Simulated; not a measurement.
Harmonic frequencies (cm⁻¹) at PBE0-D4/def2-TZVP from the program: 225, 329, 402, 587, 647, 796, 951, 1014, 1077, 1177, 1256, 1391, 2617, 2719, 3161.

**Question.** Which molecule is it?
A. `O[SiH](F)[SeH]`
B. `BC(F)Cl`
C. `FCBCl`
D. `FC1SCS1`

**Answer.** B.

Wall times of runs on species here: PBE0-D4/def2-TZVP vibrational analysis (4 runs), 67 s to 1.8 min each. They ran on 2 threads of Arm Neoverse V1 or Intel Xeon 6975P-C. Shared hosts; development build.
